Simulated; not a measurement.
Values are calculated unless marked as measured or tabulated.
Task: The mean radii <r> (bohr) of the occupied orbitals of an atom or ion are listed with their occupations. Code: a radial shooting solver on a logarithmic mesh with Libxc functionals. Model: Dirac Kohn-Sham, BLYP, spin-unpolarised, spherical densities, finite nucleus; Fermi nuclear charge, rms radius of each element as measured or else 0.836 A^(1/3) + 0.57 fm.

| orbital | occ. | <r> |
|---|---|---|
| 1s1/2 | 2 | 0.01480 |
| 2s1/2 | 2 | 0.06149 |
| 2p1/2 | 2 | 0.05011 |
| 2p3/2 | 4 | 0.05966 |
| 3s1/2 | 2 | 0.1599 |
| 3p1/2 | 2 | 0.1506 |
| 3p3/2 | 4 | 0.1679 |
| 3d3/2 | 4 | 0.1453 |
| 3d5/2 | 6 | 0.1505 |
| 4s1/2 | 2 | 0.3501 |
| 4p1/2 | 2 | 0.3495 |
| 4p3/2 | 4 | 0.3850 |
| 4d3/2 | 4 | 0.3850 |
| 4d5/2 | 6 | 0.3960 |
| 4f5/2 | 6 | 0.3944 |
| 4f7/2 | 8 | 0.4001 |
| 5s1/2 | 2 | 0.7504 |
| 5p1/2 | 2 | 0.7887 |
| 5p3/2 | 4 | 0.8711 |
| 5d3/2 | 4 | 1.013 |
| 5d5/2 | 6 | 1.045 |
| 6s1/2 | 2 | 1.711 |
| 6p1/2 | 1.33333 | 1.929 |
| 6p3/2 | 2.66667 | 2.143 |

Name the element and its charge. Open shells, if any, are shared by 2j + 1.

Result: Z = 87, francium, charge +3: Fr3+ in [Hg] 6p4. The 1s radius gives Z: for a bare nucleus <r> = (2 gamma + 1)/(2Z) with gamma = sqrt(1 - (Z/c)^2), 0.01463 bohr for Z = 87, and screening makes it slightly larger (0.01480 here). The occupations add up to 84, and the charge is Z minus that.

Time and hardware: the calculation behind this took 0.22 s of wall time on one thread (processor not recorded).
